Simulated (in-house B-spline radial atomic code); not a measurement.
Ionisation energies with and without relativity, with size and susceptibility from the Dirac run. Dirac energy differences include first-order Breit, QED and recoil terms. NIST's values go from ground level to ground level; the uncertainty of those that are theory runs from under 0.1 % in few-electron ions to several per cent in heavy many-electron ones. Computed with a radial B-spline atomic code at the basis-set limit: non-relativistic Hartree-Fock and Dirac-Hartree-Fock, averages of the configuration (point nuclei without relativity, finite nuclei with it).

| ion | configuration | configuration after | ionisation non-relativistic (eV) | ionisation Dirac Breit and QED (eV) | tabulated value (eV) | tabulated kind | radius at density 0.001 (bohr) | diamagnetic susceptibility (10⁻⁶ cm³/mol) |
| --- | --- | --- | --- | --- | --- | --- | --- | --- |
| O2+ | [He] 2s2 2p2 | [He] 2s2 2p1 | 53.17 | 53.16 | 54.93554 | semi-empirical | 2.552 | -4.0158 |
| Al2+ | [Ne] 3s1 | [He] 2s2 2p6 | 28.04 | 28.08 | 28.44764 | measured | 3.395 | -7.3908 |
| Ti2+ | [Ar] 3d2 | [Ar] 3d1 | 25.67 | 25.52 | 27.49171 | measured | 3.107 | -13.074 |
| Gd2+ | [Xe] 4f7 5d1 | [Xe] 4f7 | 19.56 | 18.92 | 20.54 | semi-empirical | 3.707 | -33.677 |
| Tb2+ | [Xe] 4f9 | [Xe] 4f8 | 24.75 | 20.59 | 21.82 | semi-empirical | 3.391 | -30.38 |
| Ta2+ | [Xe] 4f14 5d3 | [Xe] 4f14 5d2 | 23.22 | 22.34 | 23.1 | tabulated theory | 3.74 | -32.55 |
| Pu2+ | [Rn] 5f6 | [Rn] 5f5 | 24.71 | 18.26 | 21.1 | semi-empirical | 3.731 | -44.876 |

Run times: 28 timed runs behind this took 0.02 to 2.2 s of wall time each (median 0.41 s), on one thread (processor not recorded).
